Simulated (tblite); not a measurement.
Parent: `[CH2:1]1[CH2:2][S:3][SiH2:4][O:5]1` with O5–C1–C2–S3 -43°, C1–C2–S3–Si4 31°, C2–S3–Si4–O5 -12°, S3–Si4–O5–C1 -10°, C2H6OSSi.

Structures optimised with GFN2-xTB, isolated species. One conformer each, not checked by frequencies here.

```json
{"coordinate of the parent": "C1–C2", "value": "1.521 Å"}
{"coordinate of the parent": "C2–S3", "value": "1.826 Å"}
{"coordinate of the parent": "S3–Si4", "value": "2.148 Å"}
{"coordinate of the parent": "Si4–O5", "value": "1.627 Å"}
{"coordinate of the parent": "C1–O5", "value": "1.401 Å"}
{"coordinate of the parent": "C2–C1–O5", "value": "110.3°"}
{"coordinate of the parent": "C1–C2–S3", "value": "108.5°"}
{"coordinate of the parent": "C2–S3–Si4", "value": "90.5°"}
{"coordinate of the parent": "S3–Si4–O5", "value": "97.0°"}
{"coordinate of the parent": "C1–O5–Si4", "value": "118.3°"}
```

Task: How does the shared frame change in `[CH2:1]1[CH2:2][CH:3]1[C@@H:4]1[CH2:5][O:6][SiH2:7][S:8]1` with C2–C3–C4–C5 -162°, C1–C2–C3–C4 109°, C3–C4–C5–O6 -76°, C4–C5–O6–Si7 -35°, C5–O6–Si7–S8 9°, C5H10OSSi? Atoms pair as C1 = C5, C2 = C4, S3 = S8, Si4 = Si7, O5 = O6 (parent first).

Result: 
```tsv
parent	relative	value in the relative	change
C1–C2	C5–C4	1.529 Å	+0.008
C2–S3	C4–S8	1.839 Å	+0.013
S3–Si4	S8–Si7	2.143 Å	-0.005
Si4–O5	Si7–O6	1.627 Å	0.000
C1–O5	C5–O6	1.399 Å	-0.002
C2–C1–O5	C4–C5–O6	110.7°	+0.4
C1–C2–S3	C5–C4–S8	107.0°	-1.5
C2–S3–Si4	C4–S8–Si7	90.7°	+0.2
S3–Si4–O5	S8–Si7–O6	97.0°	0.0
C1–O5–Si4	C5–O6–Si7	118.2°	-0.1
```

Of the parent's bonds, C2–S3 changes most (+0.013 Å). Bonds of the relative outside the shared frame: C1–C2 1.497, C2–C3 1.498, C3–C4 1.504, C1–C3 1.501 Å. Point group C1 → C1.

Task: How does the shared frame change in `[cH:1]1[cH:2][o:3][c:4]([C@@H:5]2[CH2:6][O:7][SiH2:8][S:9]2)[cH:10]1` with O3–C4–C5–C6 51°, C4–C5–C6–O7 -77°, C5–C6–O7–Si8 -28°, C6–O7–Si8–S9 1°, O7–Si8–S9–C5 20°, C6H8O2SSi? Atoms pair as C1 = C6, C2 = C5, S3 = S9, Si4 = Si8, O5 = O7 (parent first).

Result: 
```tsv
parent	relative	value in the relative	change
C1–C2	C6–C5	1.531 Å	+0.010
C2–S3	C5–S9	1.842 Å	+0.016
S3–Si4	S9–Si8	2.149 Å	+0.001
Si4–O5	Si8–O7	1.625 Å	-0.002
C1–O5	C6–O7	1.396 Å	-0.005
C2–C1–O5	C5–C6–O7	111.4°	+1.1
C1–C2–S3	C6–C5–S9	107.0°	-1.5
C2–S3–Si4	C5–S9–Si8	89.6°	-0.9
S3–Si4–O5	S9–Si8–O7	97.1°	+0.1
C1–O5–Si4	C6–O7–Si8	118.8°	+0.5
```

Of the parent's bonds, C2–S3 changes most (+0.016 Å). Bonds of the relative outside the shared frame: C1–C2 1.359, C2–O3 1.343, O3–C4 1.349, C4–C5 1.482, C4–C10 1.365, C1–C10 1.416 Å. Point group C1 → C1.

The numbers are calculated, not measured.

Time and hardware: 3 timed runs behind this (GFN2-xTB geometry optimisation; inputs of 11 to 18 atoms) needed 0.35 to 1.4 s of wall time each, on one thread of Arm Neoverse N1 or Arm Neoverse V1. The hosts were shared with other jobs.
